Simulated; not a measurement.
Relaxation path of Cl2H6Si3 (intended: SMILES [SiH3][Si@H](Cl)[SiH2]Cl) (H6 moved onto Si4). Method: PBE0/def2-TZVP, restricted.

SMILES: [SiH3][Si@H](Cl)[SiH2]Cl
```xyz
11

Si     2.2331    -0.4573     0.1905
Si     0.3508     0.5186    -0.5063
Cl     0.1612     2.3956     0.4005
Si    -1.3872    -0.7598     0.0639
Cl    -3.1589     0.1530    -0.5763
H     -1.4880     0.7037    -0.0306
H      2.1847    -0.6147     1.6515
H      3.3835     0.3806    -0.1784
H      0.3873     0.6765    -1.9676
H     -1.2522    -2.0781    -0.5728
H     -1.4143    -0.9182     1.5254
```
Charge 0, spin multiplicity 1.

Energy above the end point at the optimiser's evaluations (trial steps that it rejected included):

```
evaluation | kcal/mol
        1 | ############################## 81.47
        2 | #################### 53.18
        3 | ############# 34.03
        5 | ##### 12.66
        6 | ### 8.34
        7 | ## 5.68
        8 | ## 4.89
       10 | ## 4.28
       11 | # 3.86
       12 | # 3.56
       13 | # 3.81
       15 | # 2.80
       16 | # 2.43
       17 | # 1.74
       18 |  0.54
       20 |  0.23
       21 |  0.13
       22 |  0.08
       23 |  0.05
       25 |  0.03
       26 |  0.03
       27 |  0.03
       28 |  0.02
       30 |  0.02
       31 |  0.01
       32 |  0.01
       33 |  0.00
       35 |  0.00
       36 |  0.00
       37 |  0.00
```

Distances along the way (Å):

```
evaluation  H6–H9  Si1–H6  Si2–Si4  Si4–H6
----------  -----  ------  -------  ------
1            2.70    3.90     2.23    1.47
8            2.25    3.10     2.89    1.55
15           2.43    3.35     3.36    1.50
22           3.01    3.71     3.86    1.48
29           3.23    3.69     3.97    1.48
37           3.20    3.67     3.93    1.48
```

Outcome: it ends as a complex of ClH3Si2 + ClH3Si (closest contact H6···H9 3.2 Å), SMILES [SiH2]=[SiH]Cl.[SiH3]Cl; minimum of the loosely bound pieces (C1). Distances between the pieces and their soft modes are only loosely converged. Another start of this set ends 49.1 kcal/mol lower at this level (the intended structure, SMILES [SiH3][Si@H](Cl)[SiH2]Cl; C1).
